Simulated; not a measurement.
Values are calculated unless marked as measured or tabulated.
Species: Lr. Configuration: [Rn] 5f14 7s2 6f1 (not the ground configuration). Level of theory: Dirac Kohn-Sham, PBE, spin-unpolarised, spherical densities, finite nucleus; open shells fill j = l - 1/2 first; Fermi nuclear charge, rms radius 5.95 fm (estimated from 0.836 A^(1/3) + 0.57 fm) (a radial shooting solver on a logarithmic mesh with Libxc functionals).

Normalised radial functions P(r) = r R(r) (large component), r in bohr:

r	5f7/2
0.00102	0.0000
0.001771	0.0000
0.003076	0.0000
0.005342	0.0000
0.009203	0.0002
0.01598	0.0013
0.02776	0.0089
0.04821	0.0491
0.08372	0.2000
0.1454	0.4956
0.2525	0.4735
0.4386	-0.4276
0.7617	-1.0819
1.323	-0.6928
2.297	-0.2133
3.958	-0.0320
6.874	-0.0013
11.94	0.0000
20.73	0.0000
36.01	0.0000

5f7/2: eigenvalue -16.513 eV, 1 radial node at r = 0.353 bohr, <r> = 1.01 bohr, 90 % of the charge inside 1.61 bohr.

The run behind this took 0.28 s of wall time on one thread (processor not recorded).
